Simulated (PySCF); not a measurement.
A side-by-side comparison of computed properties.

First species: N-methylmethanimine, C₂H₅N.
SMILES: `CN=C`

Second species: C6H10FO2P.
SMILES with atom numbers: `[CH3:1][O:2][C:3](=[O:4])/[P:5]=[C:6](/[F:7])[CH:8]([CH3:9])[CH3:10]` (hydrogens: H11, H12, H13 on C1; H14 on C8; H15, H16, H17 on C9; H18, H19, H20 on C10)

Levels: PBE0/pcSseg-1 for dipole moment, HOMO energy, LUMO energy and HOMO–LUMO gap; GFN2-xTB for rotational constant A and rotational constant C. Geometries: GFN2-xTB. All species are isolated and taken at one optimised geometry, non-relativistic unless stated; the electronic structure was computed with PySCF and density fitting.

Dipoles, sizes and rotational constants follow the conformer. The torsions of the flexible species, by atom-mapped SMILES:
- `[CH3:1][O:2][C:3](=[O:4])/[P:5]=[C:6](/[F:7])[CH:8]([CH3:9])[CH3:10]`: C1–O2–C3–O4 0°, O2–C3–P5–C6 180°, P5–C6–C8–C9 -119°

Q: Which has the higher rotational constant C?

A: The first: 9.508 GHz against 0.545 GHz, a difference of 8.963 GHz.

Q: Which of the two has the higher dipole moment, and by how much?

A: The second: 1.95 D against 1.48 D, a difference of 0.47 D.

Q: Which of the two has the higher HOMO energy, and by how much?

A: The first: -7.15 eV against -7.24 eV, a difference of 0.09 eV.

Q: Which has the higher rotational constant A?

A: The first: 56.106 GHz against 2.122 GHz, a difference of 53.984 GHz.

Q: Which has the higher HOMO–LUMO gap?

A: The first: 7.10 eV against 5.25 eV, a difference of 1.85 eV.

Q: Which has the higher LUMO energy?

A: The first: -0.05 eV against -1.99 eV, a difference of 1.94 eV.

On the first: A dipole of 1.48 D is allowed in Cs, and pure rotational transitions are dipole-allowed. The dipole equals about 5.0 × 10⁻³⁰ C·m (1 D = 3.33564 × 10⁻³⁰ C·m).

On the second: A dipole of 1.95 D is allowed in Cs, and pure rotational transitions are dipole-allowed. The dipole equals about 6.5 × 10⁻³⁰ C·m (1 D = 3.33564 × 10⁻³⁰ C·m).

Cost: of two timed runs behind this (PBE0/pcSseg-1 NMR shielding; inputs of 8 to 20 atoms), the shorter took 3.6 s of wall time and the longer 39 s, on one thread of Arm Neoverse V2 (where recorded). Some hosts were shared with other jobs.
